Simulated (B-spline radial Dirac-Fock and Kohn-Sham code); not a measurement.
## Bh⁸⁶⁺: scattering cross sections and density moments

System: the Bh⁸⁶⁺ ion in the configuration [Ar] 3d3 (predicted ground configuration).

The run's input, task.json:

```json
{"items": [{
  "Z": 107,
  "q": 86,
  "cfg": [[1, 0, 2], [2, 0, 2], [2, 1, 6], [3, 0, 2], [3, 1, 6], [3, 2, 3]],
  "A": 270,
  "rrms": 5.9733,
  "do": ["scatter"],
  "s": [0.0, 0.06, 0.07, 0.09, 0.11, 0.14, 0.18, 0.22, 0.27, 0.34, 0.43, 0.54, 0.67, 0.84, 1.05, 1.31, 1.63, 2.04, 2.55, 3.19, 3.99, 4.98, 6.23],
  "pz": [0, 0.1, 0.15, 0.21, 0.31, 0.46, 0.68, 0.99, 1.5, 2.1, 3.1, 4.6, 6.7, 9.8, 14.0, 21.0, 31.0, 45.0, 66.0, 97.0, 140.0],
  "hv_scatter": [1000, 2000, 5000, 8047.8, 10000, 30000, 200000, 1000000]
}]}
```

Launch: `python xray_run.py task.json out`

Calculated with a radial atomic solver, using relativistic Hartree-Fock (Dirac-Fock) wave functions, averaged over the configuration.

```
Sum of ⟨r⟩                          : 1.601 bohr
Sum of ⟨r²⟩                         : 0.1812 bohr²
Sum of ⟨1/r⟩                        : 763.85 per bohr
Langevin diamagnetic susceptibility : -0.144 × 10⁻⁶ cm³/mol
Lamb shielding (α²/3)Σ⟨1/r⟩         : 13560 ppm
```

Coherent scattering is the Thomson cross section weighted by f₀², without anomalous dispersion; incoherent scattering is Klein-Nishina weighted by S. The Lamb formula is the non-relativistic shielding expression. Electron correlation is left out. A dash stands where the photon energy is too low for the impulse approximation behind that column.

```
hν (keV)  coherent (b)  incoherent (b)  incoherent per electron (b)
       1         293.3               –                            –
       2         292.9               –                            –
       5         290.4               –                            –
  8.0478         285.7               –                            –
      10         281.7               –                            –
      30         212.0               –                            –
     200         23.38           6.011                        0.286
    1000         1.464           4.181                        0.199
```

Incoherent scattering overtakes coherent scattering between 200 and 1000 keV.
